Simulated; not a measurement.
The nuclear charge of the thorium ion Th+ is varied continuously with 89 electrons held in [Rn] 6d1 7s2. Method: scalar-relativistic Kohn-Sham, PBE, spin-polarised, spherical densities, finite nucleus; open shells are filled with parallel spins first (spin-orbit coupling, left out, can overturn this in heavy ions); Fermi nuclear charge, rms radius 5.7848 fm; computed with a radial shooting solver on a logarithmic mesh with Libxc functionals. By the Hellmann-Feynman theorem dE/dZ = E(electron-nucleus)/Z, the electronic potential at the nucleus (averaged over a nucleus of fixed radius). The scalar-relativistic energy here is not variational (the density holds large components alone), so the two differ by a part that grows with Z.

Z     E (hartree)  E(electron-nucleus)/Z (hartree)  HOMO  e(HOMO) (eV)  <r> HOMO (bohr)
89    -25691.0976                         -726.626    6d        -2.446            3.523
89.2  -25838.4204                         -729.304    6d        -3.735            3.328
89.4  -25986.2950                         -731.987    6d        -5.122            3.172
89.6  -26134.7227                         -734.674    6d        -6.597            3.043
89.8  -26283.7044                         -737.366    6d        -8.152            2.933
90    -26433.2412                         -740.063    6d        -9.781            2.838
90.2  -26583.3344                         -742.765    7s       -11.248            3.645
90.4  -26733.9851                         -745.473    7s       -12.699            3.556
90.6  -26885.1947                         -748.187    7s       -14.200            3.474
90.8  -27036.9643                         -750.906    7s       -15.747            3.398
91    -27189.2953                         -753.632    7s       -17.341            3.327

The central difference of E at Z = 90 is -749.075 hartree, to compare with the third column; the second derivative is -13.9 hartree.

Cost: 11 timed runs behind this took 0.25 to 0.33 s of wall time each (median 0.26 s), on one thread (processor not recorded).
